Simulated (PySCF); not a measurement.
**How methods differ on the ionisation energy of Hs(92+)**

Hs(92+) [Ne] 3s2 3p4 (3P) → Hs(93+) [Ne] 3s2 3p3 (4S), as a difference of total energies. Calculation: PySCF 2.14, in an uncontracted even-tempered set (16 s from 37 bohr⁻², ratio 2.5; 13 p from 48 bohr⁻², ratio 2.5; 4 d from 190 bohr⁻², ratio 2.7; 4 f from 280 bohr⁻², ratio 2.7); scalar relativity by spin-free X2C-1e. Correlated levels: outer shells: 1s2 frozen; virtual orbitals above 40 to 60 times the deepest correlated orbital energy dropped. The calculations carry no spin-orbit coupling.

```csv
method,ionisation energy (eV)
UHF,15263.4
LDA,15264.6
PBE,15268.1
PBE0,15267.4
r2SCAN,15267.7
BLYP,15269.3
BHandHLYP,15267.2
MP2 (outer shells),15265.0
SCS-MP2 (outer shells),15265.0
```

Spin-orbit coupling is strong in these open shells (close to jj coupling). The scalar numbers leave it out and a first-order estimate fails, so it can dominate the gap to the real levels.

The ground level that NIST lists for one species does not belong to the high-spin term computed here, so part of any gap is the choice of state.

Breit and QED terms and the two-electron picture change are absent.

For comparison: 14600 ± 400 eV (theoretical estimate listed by NIST; NIST Atomic Spectra Database, ionization energies).
